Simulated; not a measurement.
Sb V, 47 electrons, occupied as [Kr] 4d10 5s1.

All-electron calculation, scalar-relativistic Kohn-Sham, LDA (Slater exchange, Perdew-Wang correlation), spin-unpolarised, spherical densities, point nucleus. Program: a radial shooting solver on a logarithmic mesh with Libxc functionals.

Energy parts (hartree):
total: -6472.50019
kinetic: 6768.06575
electron-nucleus: -15585.13698
Hartree: 2507.91702
exchange-correlation: -163.34598

Orbitals (lengths in bohr, moments of r in powers of bohr; <r^-3> diverges for s and p1/2):
orbital  occ.  eigenvalue (hartree)  <r^-3>
1s          2             -1114.048       -
2s          2             -170.9125       -
2p          6             -153.6915    5032
3s          2             -34.76885       -
3p          6             -29.15433   941.6
3d         10             -20.56067   129.8
4s          2              -7.03734       -
4p          6              -5.31148   177.0
4d         10              -2.79602   17.50
5s          1              -1.84891       -

The highest occupied level is 5s at -50.311 eV. Summed over all electrons, <r^2> = 24.82 bohr^2, which gives a Langevin (diamagnetic) susceptibility term of -19.7 x 10^-6 cm^3/mol. For comparison, the ionisation energy in NIST's Atomic Spectra Database is 55.0 eV (semi-empirical). In exact Kohn-Sham theory the highest level is minus the ionisation energy, but local and semilocal functionals leave it too shallow, through self-interaction and a potential that decays too fast; potentials with the right tail come closer.

Beside tabulated values, note that spin-unpolarised runs miss the spin-polarisation part of the exchange energy of open shells.

The calculation behind this took 0.14 s on one thread (processor not recorded).
